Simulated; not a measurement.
C4H7FSi can be A, `CC(F)=C=C[SiH3]`, or B, `CC(F)C1=C[SiH2]1`.

Gas-phase electronic energies from the program, PBE0-D4/def2-TZVP geometries. CCSD(T)/CBS is the MP2 limit (def2-TZVPP, def2-QZVPP) plus CCSD(T) − MP2 in def2-TZVPP, frozen cores. Functionals use def2-TZVPP. B3LYP here is the variant with VWN-RPA as its local correlation; programs differ in this. Each species was taken in one conformer, which may not be the lowest.

Problem. Which is lower in electronic energy at CCSD(T)/CBS, and by how much? (An estimate is asked.)

Solution. The calculation gave: B, by 2.0 kJ/mol.

Problem. Give E(B) − E(A) in kJ/mol with CCSD/def2-TZVPP, B3LYP-D4, B2PLYP, r2SCAN-D4, HF/def2-TZVPP, B3LYP, MP2/def2-TZVPP. (An estimate is asked.)

Solution. Computed: CCSD/def2-TZVPP 1.2, B3LYP-D4 18.3, B2PLYP 10.2, r2SCAN-D4 4.8, HF/def2-TZVPP 13.3, B3LYP 21.8, MP2/def2-TZVPP -10.2. The order is the other way round with CCSD/def2-TZVPP, B3LYP-D4, B2PLYP, r2SCAN-D4, HF/def2-TZVPP, B3LYP.

Largest T1 diagnostic: 0.012.

The D4 term adds −3.5 kJ/mol with B3LYP and −1.8 kJ/mol with PBE0; it sums over pairs of atoms, weighted by their polarisabilities, and B3LYP, whose exchange is more repulsive, gets the larger term. From PBE to PBE0 (25 % exact exchange), in def2-TZVPP and without D4, E(B) − E(A) moves by −11.6 kJ/mol.

Wall times of runs on species here (13 atoms): PBE0-D4/def2-TZVPP single point (2 runs), 2.5 to 3.2 s each; B3LYP-D4/def2-TZVPP single point (2 runs), 4.2 to 6 s each; MP2/def2-QZVPP single point (2 runs), 25 to 37 s each; CCSD(T)/def2-TZVPP single point (2 runs), 7.3 to 8.1 min each. They ran on 4 threads of Intel Xeon Platinum 8488C. The hosts were shared, so the times are rough. The program was a development build.
